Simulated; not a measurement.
Born–Oppenheimer molecular dynamics of FH7N2Si (11 atoms, charge 0, multiplicity 1). It starts at the highest image of a converged band. Of that band: Beside the main top the profile has a ripple of under 15 meV (maxima at images 2, 6), which may be a very shallow well or noise. A vibrational analysis at the climbing image gives one clearly imaginary mode, 632i cm⁻¹: a first-order saddle point.

These are results of RKS B3LYP/6-31G*, not measurements.

```json
{
 "ensemble": "NVE (velocity Verlet)",
 "time step": "0.5 fs",
 "steps asked": "200",
 "starting velocities drawn for": "300 K",
 "seed": "2451"
}
```

Frames 1 fs apart, positions in Å, forces in eV/Å.

Velocities at 85.0 fs (Å/ps):

```
Si -0.62 -3.56 -5.43
N 0.71 -2.46 5.40
H 7.95 15.84 9.42
H -29.27 -32.45 -11.94
N -0.49 -0.87 0.35
H 1.29 0.11 19.27
F 3.08 9.92 0.62
H -16.59 -6.92 -14.45
H -3.88 9.08 38.47
H -4.79 -16.25 -4.76
H 1.61 -10.86 23.59
```

```xyz
11
Properties=species:S:1:pos:R:3:forces:R:3 time_fs=85.0 energy_less_start_eV=-0.155 T=434
Si -0.214 -1.049 -0.078 -0.79 1.04 0.11
N 0.948 0.110 -0.678 1.81 0.21 -0.52
H -0.847 -2.026 -0.973 -0.03 -0.20 -0.39
H 0.508 -1.817 0.941 0.17 -0.08 0.42
N -1.452 0.116 0.285 0.82 -0.49 0.09
H 0.958 1.483 0.694 -0.21 0.13 0.31
F 0.806 1.965 1.521 0.02 -0.47 -0.60
H 1.964 -0.091 -0.663 -0.72 -0.20 0.06
H 0.752 0.495 -1.606 -0.19 0.08 0.34
H -1.230 0.800 0.987 0.30 0.48 0.21
H -2.425 -0.049 0.267 -1.17 -0.51 -0.03
11
Properties=species:S:1:pos:R:3:forces:R:3 time_fs=86.0 energy_less_start_eV=-0.137 T=419
Si -0.214 -1.052 -0.083 -0.71 1.29 0.41
N 0.950 0.107 -0.673 1.31 -0.11 0.40
H -0.839 -2.012 -0.966 -0.25 -0.49 -0.73
H 0.480 -1.850 0.931 0.24 -0.04 0.44
N -1.452 0.115 0.285 0.42 -0.89 -0.31
H 0.959 1.484 0.714 -0.11 -0.10 -0.12
F 0.809 1.974 1.521 -0.06 -0.21 -0.15
H 1.945 -0.099 -0.677 0.04 -0.33 0.12
H 0.747 0.505 -1.567 -0.45 0.51 -0.63
H -1.234 0.787 0.984 0.46 0.87 0.61
H -2.429 -0.063 0.290 -0.90 -0.49 -0.04
11
Properties=species:S:1:pos:R:3:forces:R:3 time_fs=87.0 energy_less_start_eV=-0.104 T=391
Si -0.215 -1.055 -0.089 -0.61 1.38 0.70
N 0.952 0.105 -0.667 0.66 -0.33 1.07
H -0.834 -2.002 -0.966 -0.40 -0.68 -0.97
H 0.454 -1.883 0.926 0.27 0.05 0.39
N -1.452 0.113 0.286 -0.30 -1.03 -0.36
H 0.958 1.483 0.733 -0.01 -0.35 -0.53
F 0.812 1.984 1.522 -0.15 0.05 0.27
H 1.926 -0.110 -0.690 0.87 -0.48 0.12
H 0.738 0.520 -1.534 -0.63 0.85 -1.28
H -1.232 0.781 0.986 0.47 0.89 0.64
H -2.441 -0.081 0.314 -0.17 -0.35 -0.05
11
Properties=species:S:1:pos:R:3:forces:R:3 time_fs=88.0 energy_less_start_eV=-0.103 T=391
Si -0.217 -1.057 -0.094 -0.58 1.24 0.88
N 0.955 0.102 -0.661 0.15 -0.23 1.04
H -0.833 -1.999 -0.975 -0.44 -0.69 -1.03
H 0.430 -1.916 0.924 0.25 0.18 0.27
N -1.452 0.110 0.285 -0.91 -0.82 0.00
H 0.957 1.479 0.747 0.05 -0.47 -0.71
F 0.815 1.994 1.522 -0.19 0.17 0.45
H 1.916 -0.126 -0.702 1.33 -0.54 0.05
H 0.722 0.543 -1.512 -0.58 0.81 -1.17
H -1.227 0.784 0.994 0.33 0.53 0.29
H -2.455 -0.102 0.336 0.58 -0.16 -0.08
11
Properties=species:S:1:pos:R:3:forces:R:3 time_fs=89.0 energy_less_start_eV=-0.142 T=423
Si -0.218 -1.059 -0.098 -0.66 0.88 0.91
N 0.957 0.100 -0.654 0.09 0.11 0.39
H -0.835 -2.002 -0.993 -0.35 -0.53 -0.91
H 0.409 -1.947 0.924 0.21 0.32 0.12
N -1.453 0.107 0.285 -1.18 -0.43 0.53
H 0.957 1.471 0.755 0.05 -0.37 -0.54
F 0.818 2.004 1.523 -0.18 0.06 0.28
H 1.917 -0.147 -0.713 1.11 -0.43 -0.04
H 0.702 0.573 -1.502 -0.28 0.38 -0.40
H -1.218 0.792 1.005 0.12 -0.01 -0.23
H -2.463 -0.124 0.358 1.07 0.01 -0.10
11
Properties=species:S:1:pos:R:3:forces:R:3 time_fs=90.0 energy_less_start_eV=-0.168 T=445
Si -0.220 -1.061 -0.103 -0.81 0.42 0.80
N 0.960 0.097 -0.647 0.44 0.45 -0.41
H -0.841 -2.010 -1.021 -0.17 -0.24 -0.64
H 0.390 -1.975 0.926 0.17 0.47 -0.04
N -1.454 0.104 0.286 -1.08 -0.07 0.95
H 0.957 1.460 0.757 0.01 -0.10 -0.15
F 0.821 2.014 1.524 -0.12 -0.23 -0.12
H 1.929 -0.172 -0.725 0.36 -0.16 -0.09
H 0.679 0.607 -1.495 0.13 -0.20 0.48
H -1.208 0.800 1.014 -0.07 -0.45 -0.66
H -2.461 -0.147 0.379 1.16 0.11 -0.12
11
Properties=species:S:1:pos:R:3:forces:R:3 time_fs=91.0 energy_less_start_eV=-0.153 T=433
Si -0.222 -1.063 -0.107 -0.99 -0.05 0.60
N 0.963 0.094 -0.640 0.91 0.63 -0.95
H -0.849 -2.020 -1.054 0.03 0.09 -0.31
H 0.372 -1.999 0.928 0.13 0.58 -0.17
N -1.456 0.101 0.287 -0.65 0.15 1.11
H 0.957 1.447 0.758 -0.03 0.22 0.27
F 0.823 2.023 1.525 -0.07 -0.56 -0.55
H 1.945 -0.198 -0.738 -0.48 0.16 -0.10
H 0.657 0.639 -1.484 0.48 -0.67 1.06
H -1.199 0.804 1.017 -0.19 -0.68 -0.86
H -2.449 -0.169 0.398 0.85 0.12 -0.09
11
Properties=species:S:1:pos:R:3:forces:R:3 time_fs=92.0 energy_less_start_eV=-0.125 T=409
Si -0.224 -1.064 -0.111 -1.13 -0.40 0.36
N 0.967 0.092 -0.634 1.23 0.60 -1.11
H -0.856 -2.029 -1.091 0.22 0.39 0.02
H 0.356 -2.017 0.927 0.10 0.65 -0.26
N -1.459 0.098 0.288 0.01 0.20 0.95
H 0.957 1.437 0.762 -0.03 0.44 0.54
F 0.826 2.033 1.526 -0.04 -0.81 -0.84
H 1.956 -0.223 -0.751 -1.05 0.43 -0.09
H 0.639 0.664 -1.463 0.69 -0.90 1.23
H -1.192 0.801 1.011 -0.22 -0.63 -0.79
H -2.429 -0.189 0.417 0.22 0.02 -0.02
11
Properties=species:S:1:pos:R:3:forces:R:3 time_fs=93.0 energy_less_start_eV=-0.116 T=401
Si -0.227 -1.066 -0.115 -1.20 -0.61 0.10
N 0.972 0.090 -0.628 1.28 0.38 -0.88
H -0.861 -2.035 -1.127 0.36 0.61 0.30
H 0.341 -2.029 0.925 0.10 0.66 -0.30
N -1.462 0.095 0.291 0.66 0.04 0.50
H 0.957 1.430 0.771 -0.01 0.52 0.61
F 0.829 2.042 1.526 -0.05 -0.89 -0.91
H 1.957 -0.244 -0.766 -1.22 0.58 -0.08
H 0.628 0.682 -1.430 0.73 -0.85 1.01
H -1.187 0.793 0.998 -0.15 -0.32 -0.45
H -2.406 -0.210 0.436 -0.52 -0.13 0.09
11
Properties=species:S:1:pos:R:3:forces:R:3 time_fs=94.0 energy_less_start_eV=-0.127 T=411
Si -0.230 -1.068 -0.118 -1.19 -0.65 -0.14
N 0.977 0.089 -0.623 1.08 -0.02 -0.27
H -0.863 -2.034 -1.160 0.45 0.74 0.50
H 0.327 -2.034 0.919 0.11 0.61 -0.28
N -1.464 0.092 0.293 0.98 -0.34 -0.11
H 0.956 1.429 0.785 0.06 0.42 0.47
F 0.831 2.050 1.525 -0.09 -0.79 -0.76
H 1.947 -0.259 -0.781 -0.97 0.58 -0.11
H 0.624 0.691 -1.388 0.58 -0.49 0.43
H -1.183 0.781 0.981 0.00 0.17 0.07
H -2.388 -0.231 0.456 -1.01 -0.23 0.20
11
Properties=species:S:1:pos:R:3:forces:R:3 time_fs=95.0 energy_less_start_eV=-0.135 T=417
Si -0.233 -1.070 -0.122 -1.11 -0.56 -0.35
N 0.983 0.088 -0.618 0.65 -0.53 0.61
H -0.860 -2.027 -1.189 0.48 0.78 0.62
H 0.314 -2.034 0.911 0.14 0.51 -0.22
N -1.466 0.088 0.296 0.75 -0.88 -0.64
H 0.957 1.431 0.804 0.15 0.15 0.14
F 0.834 2.059 1.525 -0.16 -0.51 -0.41
H 1.927 -0.269 -0.797 -0.34 0.42 -0.19
H 0.625 0.696 -1.342 0.27 0.11 -0.36
H -1.179 0.771 0.965 0.15 0.67 0.59
H -2.380 -0.255 0.477 -0.98 -0.16 0.23
11
Properties=species:S:1:pos:R:3:forces:R:3 time_fs=96.0 energy_less_start_eV=-0.121 T=405
Si -0.237 -1.073 -0.126 -0.98 -0.35 -0.53
N 0.990 0.086 -0.613 0.04 -0.94 1.47
H -0.853 -2.013 -1.211 0.45 0.73 0.65
H 0.302 -2.028 0.901 0.19 0.35 -0.10
N -1.467 0.085 0.298 0.15 -1.30 -0.80
H 0.958 1.435 0.824 0.25 -0.21 -0.27
F 0.837 2.067 1.524 -0.24 -0.14 0.01
H 1.905 -0.275 -0.816 0.51 0.14 -0.34
H 0.629 0.702 -1.299 -0.08 0.74 -1.08
H -1.173 0.768 0.954 0.21 0.89 0.83
H -2.381 -0.280 0.501 -0.48 0.08 0.16
```

Of the whole run (100 fs, mean temperature of the second half 440 K): The conserved energy stayed within 0.28 meV per atom of its start (net change 0.091 meV per atom), so the integration is sound. The kinetic energy rose, since the run started high on the potential surface and went downhill. It ends in pieces (FH + H6N2Si), so much of that is their flight and rotation, not heat. A run of 0.1 ps of so small a system gives no equilibrium averages. The orbitals stay closed-shell, which can raise the energy where a bond breaks towards radicals; this wasn't checked here.

Run time: 4.5 min on 2 threads of Arm Neoverse V2, on a shared host, peak memory 0.15 GiB.
